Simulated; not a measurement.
Q: Coulomb parameter of the 4d shell of the rhodium ion Rh2+ in the model configuration [Kr] 4d5.5 5p1.5, as a second difference U = [E(n + 0.5) + E(n - 0.5) - 2 E(n)] / (0.5)^2 with all orbitals relaxed. "Bare": the charge of the atom changes with n. "Screened": the 5p shell takes up the change at fixed total charge, which measures U(4d,4d) + U(5p,5p) - 2 U(4d,5p). All-electron calculation, scalar-relativistic Kohn-Sham, PBEsol, spin-unpolarised, spherical densities, point nucleus. Program: a radial shooting solver on a logarithmic mesh with Libxc functionals. Estimate both.

A: U(bare) = 13.495 eV, U(screened by 5p) = 3.030 eV, against the Slater integral F0(4d,4d) = 18.080 eV with frozen orbitals.

Timing: 5 timed runs behind this needed 0.11 s of wall time each, on one thread (processor not recorded).
